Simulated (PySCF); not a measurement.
Series: (MgO)n clusters. Gas-phase values, no solvent. Each species was relaxed from one start; no search for lower structures was made at this level. Multiplicities of some members were assumed. All members: neutral, multiplicity 1. Level: CAM-B3LYP-D3(BJ)/def2-SVP // B3LYP-D3(BJ)/def2-SVP (PySCF), beside PBE-D3(BJ)/def2-SVP // B3LYP-D3(BJ)/def2-SVP (PySCF) at the same geometries.  A name that tells of a start says where the relaxation began, not where it ended. Orbital energies are measured against the vacuum level.

```json
[
 {"species": "Mg2O2 cluster started as a rhombus", "LUMO, PBE (eV)": "-3.26", "LUMO, CAM-B3LYP-D3(BJ) (eV)": "-1.90"},
 {"species": "Mg3O3 cluster started as a six-membered ring", "LUMO, PBE (eV)": "-2.65", "LUMO, CAM-B3LYP-D3(BJ) (eV)": "withheld"},
 {"species": "Mg4O4 cluster started as a cube", "LUMO, PBE (eV)": "-2.63", "LUMO, CAM-B3LYP-D3(BJ) (eV)": "-1.22"},
 {"species": "Mg6O6 cluster started as a hexagonal prism", "LUMO, PBE (eV)": "-2.29", "LUMO, CAM-B3LYP-D3(BJ) (eV)": "-0.87"},
 {"species": "Mg12O12 cluster started as a cage of squares and hexagons", "LUMO, PBE (eV)": "-2.18", "LUMO, CAM-B3LYP-D3(BJ) (eV)": "-0.70"}
]
```

### Question
Fit y = a + b·x, y being the LUMO at the first level, to the 4 complete rows by least squares, with x = the PBE value in eV. Give a, b and the rms residual, and predict the withheld value.

### Answer
Means of the 4 rows: x̄ = -2.59, ȳ = -1.1725 eV. Σ(x − x̄)² = 0.7086 and Σ(x − x̄)(y − ȳ) = 0.7738, so b = 1.092 and a = ȳ − b·x̄ = 1.656 eV. The rms residual is 0.018 eV. At x = -2.65 the line gives -1.24 eV. The run for Mg3O3 cluster started as a six-membered ring gave -1.27 eV, so the line is off by 0.03 eV, within twice the rms residual.

Codes: PySCF.
